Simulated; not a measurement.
All-electron atom: Db1.5+ in [Rn] 5f14 7s2 6d(up 1, down 0.5) (fractional occupations, a model configuration).

All-electron calculation, scalar-relativistic Kohn-Sham, PBE, spin-polarised, spherical densities, finite nucleus; Fermi nuclear charge, rms radius 5.96 fm (estimated from 0.836 A^(1/3) + 0.57 fm). Program: a radial shooting solver on a logarithmic mesh with Libxc functionals.

Energy parts (eV):
total: -1073427.88
kinetic: 1351039.40
electron-nucleus: -2797129.37
Hartree: 389067.21
exchange-correlation: -16405.13

Orbitals (lengths in bohr, moments of r in powers of bohr; <r^-3> diverges for s and p1/2):
[
 {"orbital": "1s up", "occ.": "1", "eigenvalue (eV)": "-161642.6", "<r^-3>": "-"},
 {"orbital": "1s down", "occ.": "1", "eigenvalue (eV)": "-161642.6", "<r^-3>": "-"},
 {"orbital": "2s up", "occ.": "1", "eigenvalue (eV)": "-31913.15", "<r^-3>": "-"},
 {"orbital": "2s down", "occ.": "1", "eigenvalue (eV)": "-31913.14", "<r^-3>": "-"},
 {"orbital": "2p up", "occ.": "3", "eigenvalue (eV)": "-25016.82", "<r^-3>": "85360"},
 {"orbital": "2p down", "occ.": "3", "eigenvalue (eV)": "-25016.81", "<r^-3>": "85360"},
 {"orbital": "3s up", "occ.": "1", "eigenvalue (eV)": "-8398.364", "<r^-3>": "-"},
 {"orbital": "3s down", "occ.": "1", "eigenvalue (eV)": "-8398.362", "<r^-3>": "-"},
 {"orbital": "3p up", "occ.": "3", "eigenvalue (eV)": "-6538.002", "<r^-3>": "21840"},
 {"orbital": "3p down", "occ.": "3", "eigenvalue (eV)": "-6537.999", "<r^-3>": "21840"},
 {"orbital": "3d up", "occ.": "5", "eigenvalue (eV)": "-5247.433", "<r^-3>": "2102"},
 {"orbital": "3d down", "occ.": "5", "eigenvalue (eV)": "-5247.427", "<r^-3>": "2102"},
 {"orbital": "4s up", "occ.": "1", "eigenvalue (eV)": "-2312.864", "<r^-3>": "-"},
 {"orbital": "4s down", "occ.": "1", "eigenvalue (eV)": "-2312.857", "<r^-3>": "-"},
 {"orbital": "4p up", "occ.": "3", "eigenvalue (eV)": "-1708.887", "<r^-3>": "6148"},
 {"orbital": "4p down", "occ.": "3", "eigenvalue (eV)": "-1708.880", "<r^-3>": "6148"},
 {"orbital": "4d up", "occ.": "5", "eigenvalue (eV)": "-1216.976", "<r^-3>": "552.6"},
 {"orbital": "4d down", "occ.": "5", "eigenvalue (eV)": "-1216.968", "<r^-3>": "552.6"},
 {"orbital": "4f up", "occ.": "7", "eigenvalue (eV)": "-735.9687", "<r^-3>": "128.8"},
 {"orbital": "4f down", "occ.": "7", "eigenvalue (eV)": "-735.9614", "<r^-3>": "128.8"},
 {"orbital": "5s up", "occ.": "1", "eigenvalue (eV)": "-564.6770", "<r^-3>": "-"},
 {"orbital": "5s down", "occ.": "1", "eigenvalue (eV)": "-564.6589", "<r^-3>": "-"},
 {"orbital": "5p up", "occ.": "3", "eigenvalue (eV)": "-367.9952", "<r^-3>": "1656"},
 {"orbital": "5p down", "occ.": "3", "eigenvalue (eV)": "-367.9807", "<r^-3>": "1656"},
 {"orbital": "5d up", "occ.": "5", "eigenvalue (eV)": "-195.2193", "<r^-3>": "127.2"},
 {"orbital": "5d down", "occ.": "5", "eigenvalue (eV)": "-195.2056", "<r^-3>": "127.2"},
 {"orbital": "5f up", "occ.": "7", "eigenvalue (eV)": "-37.4742", "<r^-3>": "18.04"},
 {"orbital": "5f down", "occ.": "7", "eigenvalue (eV)": "-37.4168", "<r^-3>": "18.07"},
 {"orbital": "6s up", "occ.": "1", "eigenvalue (eV)": "-97.8047", "<r^-3>": "-"},
 {"orbital": "6s down", "occ.": "1", "eigenvalue (eV)": "-97.6950", "<r^-3>": "-"},
 {"orbital": "6p up", "occ.": "3", "eigenvalue (eV)": "-50.7348", "<r^-3>": "268.5"},
 {"orbital": "6p down", "occ.": "3", "eigenvalue (eV)": "-50.5092", "<r^-3>": "269.7"},
 {"orbital": "6d up", "occ.": "1", "eigenvalue (eV)": "-15.2394", "<r^-3>": "9.497"},
 {"orbital": "6d down", "occ.": "0.5", "eigenvalue (eV)": "-14.9222", "<r^-3>": "9.494"},
 {"orbital": "7s up", "occ.": "1", "eigenvalue (eV)": "-17.4432", "<r^-3>": "-"},
 {"orbital": "7s down", "occ.": "1", "eigenvalue (eV)": "-17.1643", "<r^-3>": "-"}
]

The highest occupied level is 6d down at -14.922 eV. Summed over all electrons, <r^2> = 66.80 bohr^2, which gives a Langevin (diamagnetic) susceptibility term of -52.9 x 10^-6 cm^3/mol. Spin moment in Bohr magnetons: 0.5.

Cost: the calculation behind this took 0.49 s (wall time) on one thread (processor not recorded).
